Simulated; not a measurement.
An input meant for InCl2I (InICl2) (charge 0, singlet; scaled by 1.05).

```yaml
crystal:
  periodic: [false, false, false]
  atoms:
    - {symbol: In, position_ang: [0.060008, 0.101183, -0.000363]}
    - {symbol: Cl, position_ang: [5.436560, 0.178851, 0.025589]}
    - {symbol: Cl, position_ang: [-2.451039, 4.855849, -0.043183]}
    - {symbol: I, position_ang: [-3.045529, -5.135883, 0.017980]}
basis:
  gaussian: {orbitals: def2-SVP}
hamiltonian: {xc: {name: BHLYP}, dispersion: d3bjatm}
accuracy: high
scf: {lower_state_search: off}
output: {forces: true}
```

```sh
$ dft run in.yaml --threads 4 --pin off --events-out ev --progress --plain --max-ram 3916MiB
```

Shortened log:

```
Functional definition: BHLYP
1675 factors; integrals over basis functions are off by at most 5.6e-8 eV
mean field evaluation 1: about -38292.8878 eV, gradient 3.3e1 eV
mean field evaluation 2: about -38106.8163 eV, gradient 1.2e2 eV
mean field evaluation 4: about -38299.2357 eV, gradient 1.8e1 eV
mean field evaluation 8: about -38299.2382 eV, gradient 1.8e1 eV
mean field evaluation 16: about -38302.8956 eV, gradient 8.2e-4 eV
mean field evaluation 32: about -38302.8991 eV, gradient 2.1e-2 eV
mean field -38302.90198873 eV, -1407.6056854463 hartree, gradient 2.8e-8 eV, S^2 0.000000; 0 other end points of the search recorded, 0 dependent functions left out
reference -38302.90202465 eV, -1407.6056867666 hartree; 40, 40 occupied and 48, 48 virtual orbitals, 1675 factors
Total energy: -38302.93146996 eV, -1407.6067688617 hartree
Atom 0 at     0.060008     0.101183    -0.000363 Å, force     0.072946     0.123014    -0.000428 eV/Å
Atom 1 at     5.436560     0.178851     0.025589 Å, force    -0.266903    -0.008250    -0.001260 eV/Å
Atom 2 at    -2.451039     4.855849    -0.043183 Å, force     0.120797    -0.238139     0.002120 eV/Å
Atom 3 at    -3.045529    -5.135883     0.017980 Å, force     0.073160     0.123374    -0.000432 eV/Å
Dipole moment:    -0.280787    -0.473523     0.001638 e Å
Checks for a lower state left out: stability, starts, cluster_reference, orbital_swaps, neighbouring_geometries, increment
```

Task: Something in this input is off. What?

Result: The geometry is stretched to more than twice its size. Self-consistency was reached. The result belongs to that input, not to the species as meant.

Timing: the calculation behind this (4 atoms in its input) took 6.5 s of wall time on 4 threads of Arm Neoverse V2. The host was shared with other jobs. The program was a development build.
